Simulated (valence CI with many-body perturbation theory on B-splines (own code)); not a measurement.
**E1 line list for Fl⁹⁹⁺**

Computed by valence CI with perturbative core correlation (CI+MBPT): five valence electrons over a frozen Dirac-Fock core [Ne], a basis of 9 s, 9 p, 8 d, 6 f, 3 g, 1 h functions for each j, with the one-electron correlation potential Σ1, the two-electron term Σ2, the three-electron term Σ3, Breit, model QED; selected CI, second order for the rest (own B-spline code, finite nucleus).

No measured spectrum was set against this ion. As an estimate, large intervals hold to a few tenths of a per cent, small ones and those within an open d or f shell to about a per cent. Among the levels kept, up to 630 cm⁻¹ of a level comes from second order outside the variational space, and about a tenth of that is noise between levels of different J, which matters for small intervals. The start configuration was taken from a lighter ion of the sequence.

Lines 201 to 223 of 223 in falling wavelength, among levels below 39466 × 10³ cm⁻¹, chosen from the strongest by gf and those to the six lowest levels. Wavelengths and rates use the calculated energies. Electric multipoles are in the length gauge, E1 and E2 with the static RPA response of the core. Weak lines are less certain than strong ones. Lines between different terms over intervals too small for the method are left out, as are lines whose strength nearly cancels. The highest levels of a list are the least certain.

Levels are named by their leading jj configuration (3d3/2^4 stands for four electrons in 3d with j = 3/2), which in mixed levels can hold well under half, so a name can repeat and another be missing. Letters in brackets count levels of one name in rising energy.

| λ vac (Å) | Upper | Lower | A (s⁻¹) | log gf | Branch % |
| --- | --- | --- | --- | --- | --- |
| 3.275 | (3s^2 3p1/2 3p3/2 3d3/2) J=1/2 [b] | (3s^2 3p1/2^2 3p3/2) J=3/2 | 3.46e+14 | 0.05 | 100.0 |
| 3.271 | (3s^2 3p1/2 3d3/2^2) J=1/2 | (3s^2 3p1/2^2 3d3/2) J=3/2 | 3.26e+14 | 0.02 | 100.0 |
| 3.269 | (3s^2 3p1/2 3p3/2 3d3/2) J=3/2 [c] | (3s^2 3p1/2^2 3p3/2) J=3/2 | 5.17e+14 | 0.52 | 100.0 |
| 3.267 | (3s^2 3p1/2 3d3/2 3d5/2) J=3/2 [b] | (3s^2 3p1/2^2 3d5/2) J=5/2 | 4.00e+14 | 0.41 | 99.0 |
| 3.260 | (3s^2 3p1/2 3d3/2^2) J=3/2 | (3s^2 3p1/2^2 3d3/2) J=3/2 | 5.14e+14 | 0.52 | 100.0 |
| 2.926 | (3s 3p1/2^2 3p3/2 3d5/2) J=5/2 | (3s^2 3p1/2^2 3d3/2) J=3/2 | 2.26e+07 | -6.76 | 0.0 |
| 2.911 | (3s 3p1/2^2 3p3/2 3d5/2) J=3/2 [a] | (3s^2 3p1/2^2 3d3/2) J=3/2 | 6.59e+11 | -2.48 | 4.1 |
| 2.890 | (3s^2 3p1/2 3d3/2 3d5/2) J=5/2 [a] | (3s^2 3p1/2^2 3d3/2) J=3/2 | 1.78e+08 | -5.87 | 0.0 |
| 2.888 | (3s^2 3p1/2 3p3/2 3d5/2) J=3/2 [a] | (3s^2 3p1/2^2 3p3/2) J=3/2 | 3.47e+11 | -2.76 | 11.2 |
| 2.885 | (3s 3p1/2^2 3p3/2 3d5/2) J=1/2 | (3s^2 3p1/2^2 3d3/2) J=3/2 | 1.38e+11 | -3.46 | 3.0 |
| 2.884 | (3s 3p1/2^2 3p3/2 3d5/2) J=3/2 [b] | (3s^2 3p1/2^2 3d3/2) J=3/2 | 4.78e+10 | -3.62 | 0.1 |
| 2.883 | (3s^2 3p1/2 3p3/2 3d5/2) J=5/2 [a] | (3s^2 3p1/2^2 3p3/2) J=3/2 | 7.12e+10 | -3.27 | 2.6 |
| 2.880 | (3s^2 3p1/2 3d3/2 3d5/2) J=5/2 [b] | (3s^2 3p1/2^2 3d3/2) J=3/2 | 2.30e+09 | -4.77 | 0.0 |
| 2.876 | (3s^2 3p1/2 3d3/2 3d5/2) J=3/2 [a] | (3s^2 3p1/2^2 3d3/2) J=3/2 | 1.70e+11 | -3.07 | 1.9 |
| 2.872 | (3s^2 3p1/2 3d3/2 3d5/2) J=1/2 | (3s^2 3p1/2^2 3d3/2) J=3/2 | 1.18e+10 | -4.54 | 0.3 |
| 2.867 | (3s^2 3p1/2 3p3/2 3d5/2) J=5/2 [b] | (3s^2 3p1/2^2 3p3/2) J=3/2 | 2.67e+10 | -3.70 | 0.4 |
| 2.851 | (3s^2 3p1/2 3p3/2 3d5/2) J=3/2 [b] | (3s^2 3p1/2^2 3p3/2) J=3/2 | 2.41e+11 | -2.93 | 5.4 |
| 2.849 | (3s^2 3p1/2 3p3/2 3d5/2) J=1/2 | (3s^2 3p1/2^2 3p3/2) J=3/2 | 6.11e+11 | -2.83 | 11.4 |
| 2.822 | (3s^2 3p1/2 3d3/2 3d5/2) J=5/2 [c] | (3s^2 3p1/2^2 3d3/2) J=3/2 | 2.01e+10 | -3.84 | 0.0 |
| 2.812 | (3s^2 3p1/2 3d3/2 3d5/2) J=3/2 [b] | (3s^2 3p1/2^2 3d3/2) J=3/2 | 7.98e+10 | -3.42 | 0.0 |
| 2.791 | (3s 3p1/2^2 3d3/2^2) J=3/2 | (3s^2 3p1/2^2 3p3/2) J=3/2 | 1.61e+07 | -7.12 | 0.0 |
| 2.779 | (3s 3p1/2^2 3d3/2^2) J=5/2 | (3s^2 3p1/2^2 3p3/2) J=3/2 | 1.96e+11 | -2.87 | 38.0 |
| 2.755 | (3s 3p1/2^2 3d3/2^2) J=1/2 | (3s^2 3p1/2^2 3p3/2) J=3/2 | 1.28e+09 | -5.54 | 0.4 |

(1) How does gf follow from A for the line at 2.812 Å?

Results:

(1) gf = 1.4992 × (2J+1)_upper × A / σ², with σ = 35561011 cm⁻¹ and 2J+1 = 4: gf = 0.000379.

The run behind this took 2.7 min of wall time on one thread of Arm Neoverse V1. The host was shared, so the time is rough.
